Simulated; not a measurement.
NiI2(py)2 (C10H10I2N2Ni). Total charge 0; singlet. Geometry PBE-D4/def2-SVP.

```xyz
25

C     1.2619    1.0336    0.4745
C     2.6007    1.1056    0.0789
C     3.4984    0.1270    0.5296
C     3.0144   -0.8837    1.3732
C     1.6683   -0.8759    1.7499
C    -1.0461   -1.0409   -0.8421
C    -1.3540   -1.1476   -2.2015
C    -2.1670   -0.1712   -2.7950
C    -2.6495    0.8728   -1.9919
C    -2.3232    0.8992   -0.6331
I    -0.3996    0.2068    4.2091
I    -3.4864   -0.0809    2.3988
N     0.7999    0.0642    1.2996
N    -1.5242   -0.0396   -0.0662
Ni   -1.0442    0.0342    1.7761
H     0.5254    1.7748    0.1317
H     2.9269    1.9258   -0.5764
H     4.5571    0.1533    0.2312
H     3.6743   -1.6754    1.7559
H     1.2552   -1.6186    2.4470
H    -0.4015   -1.7797   -0.3439
H    -0.9556   -1.9929   -2.7808
H    -2.4226   -0.2246   -3.8638
H    -3.2907    1.6644   -2.4055
H    -2.7178    1.6693    0.0448
```

In the def2 sets I takes a core potential; there is no spin–orbit coupling. Single mean-field runs in def2-TZVP are fitted with def2-universal-jkfit. The restricted singlet is unstable towards broken spin symmetry in Hartree–Fock (as tested in another run); at PBE-D4/def2-SVP, PBE-D4/def2-TZVP, r2SCAN-D4/def2-TZVP, B97M-V/def2-TZVP and others this wasn't settled. Another isomer (singlet) lies 0.51 eV lower at PBE0-D4/def2-TZVP; other spin states weren't run for this one.

Q: Estimate the orbital energies around the gap (eV) with PBE-D4/def2-SVP, PBE-D4/def2-TZVP, r2SCAN-D4/def2-TZVP, B97M-V/def2-TZVP, PBE0-D4/def2-TZVP.

A: 
```json
{"orbital": "HOMO−9", "PBE-D4/def2-SVP": "-6.77", "PBE-D4/def2-TZVP": "-6.88", "r2SCAN-D4/def2-TZVP": "-7.12", "B97M-V/def2-TZVP": "-7.08", "PBE0-D4/def2-TZVP": "-8.39"}
{"orbital": "HOMO−8", "PBE-D4/def2-SVP": "-6.34", "PBE-D4/def2-TZVP": "-6.45", "r2SCAN-D4/def2-TZVP": "-6.62", "B97M-V/def2-TZVP": "-6.61", "PBE0-D4/def2-TZVP": "-7.69"}
{"orbital": "HOMO−7", "PBE-D4/def2-SVP": "-5.88", "PBE-D4/def2-TZVP": "-6.10", "r2SCAN-D4/def2-TZVP": "-6.44", "B97M-V/def2-TZVP": "-6.49", "PBE0-D4/def2-TZVP": "-7.66"}
{"orbital": "HOMO−6", "PBE-D4/def2-SVP": "-5.63", "PBE-D4/def2-TZVP": "-5.84", "r2SCAN-D4/def2-TZVP": "-6.09", "B97M-V/def2-TZVP": "-6.09", "PBE0-D4/def2-TZVP": "-7.53"}
{"orbital": "HOMO−5", "PBE-D4/def2-SVP": "-5.33", "PBE-D4/def2-TZVP": "-5.59", "r2SCAN-D4/def2-TZVP": "-5.85", "B97M-V/def2-TZVP": "-5.91", "PBE0-D4/def2-TZVP": "-7.18"}
{"orbital": "HOMO−4", "PBE-D4/def2-SVP": "-4.87", "PBE-D4/def2-TZVP": "-5.07", "r2SCAN-D4/def2-TZVP": "-5.32", "B97M-V/def2-TZVP": "-5.38", "PBE0-D4/def2-TZVP": "-6.82"}
{"orbital": "HOMO−3", "PBE-D4/def2-SVP": "-4.53", "PBE-D4/def2-TZVP": "-4.81", "r2SCAN-D4/def2-TZVP": "-5.04", "B97M-V/def2-TZVP": "-5.12", "PBE0-D4/def2-TZVP": "-6.18"}
{"orbital": "HOMO−2", "PBE-D4/def2-SVP": "-4.43", "PBE-D4/def2-TZVP": "-4.73", "r2SCAN-D4/def2-TZVP": "-4.93", "B97M-V/def2-TZVP": "-4.95", "PBE0-D4/def2-TZVP": "-6.18"}
{"orbital": "HOMO−1", "PBE-D4/def2-SVP": "-4.34", "PBE-D4/def2-TZVP": "-4.56", "r2SCAN-D4/def2-TZVP": "-4.77", "B97M-V/def2-TZVP": "-4.81", "PBE0-D4/def2-TZVP": "-5.70"}
{"orbital": "HOMO", "PBE-D4/def2-SVP": "-4.30", "PBE-D4/def2-TZVP": "-4.52", "r2SCAN-D4/def2-TZVP": "-4.68", "B97M-V/def2-TZVP": "-4.65", "PBE0-D4/def2-TZVP": "-5.31"}
{"orbital": "LUMO", "PBE-D4/def2-SVP": "-2.96", "PBE-D4/def2-TZVP": "-3.14", "r2SCAN-D4/def2-TZVP": "-3.05", "B97M-V/def2-TZVP": "-2.84", "PBE0-D4/def2-TZVP": "-2.11"}
{"orbital": "LUMO+1", "PBE-D4/def2-SVP": "-2.73", "PBE-D4/def2-TZVP": "-2.83", "r2SCAN-D4/def2-TZVP": "-2.76", "B97M-V/def2-TZVP": "-2.73", "PBE0-D4/def2-TZVP": "-2.09"}
{"orbital": "LUMO+2", "PBE-D4/def2-SVP": "-2.70", "PBE-D4/def2-TZVP": "-2.81", "r2SCAN-D4/def2-TZVP": "-2.76", "B97M-V/def2-TZVP": "-2.70", "PBE0-D4/def2-TZVP": "-1.85"}
{"orbital": "LUMO+3", "PBE-D4/def2-SVP": "-2.24", "PBE-D4/def2-TZVP": "-2.33", "r2SCAN-D4/def2-TZVP": "-2.21", "B97M-V/def2-TZVP": "-2.15", "PBE0-D4/def2-TZVP": "-1.53"}
{"orbital": "LUMO+4", "PBE-D4/def2-SVP": "-2.10", "PBE-D4/def2-TZVP": "-2.19", "r2SCAN-D4/def2-TZVP": "-2.06", "B97M-V/def2-TZVP": "-1.99", "PBE0-D4/def2-TZVP": "-1.34"}
{"orbital": "LUMO+5", "PBE-D4/def2-SVP": "0.12", "PBE-D4/def2-TZVP": "-0.14", "r2SCAN-D4/def2-TZVP": "0.41", "B97M-V/def2-TZVP": "-0.07", "PBE0-D4/def2-TZVP": "0.60"}
```

Wall-clock times with 25 atoms in the input: PBE0-D4/def2-TZVP single point, 3.6 s; PBE-D4/def2-SVP single point, 4.3 s; r2SCAN-D4/def2-TZVP single point, 4.3 s; PBE-D4/def2-TZVP single point, 4.3 s; B97M-V/def2-TZVP single point, 6.5 s. They ran on one NVIDIA H100 GPU, with 2 threads of AMD EPYC 7R13. Launch command: `dft run in.yaml --threads 2 --pin off --events-out ev --progress --plain --max-ram 22528MiB --backend cuda --devices 0, --max-vram 18GiB`. The times give a sense of scale, and aren't a controlled comparison. The hosts and some GPUs were shared, and the program was a development build.
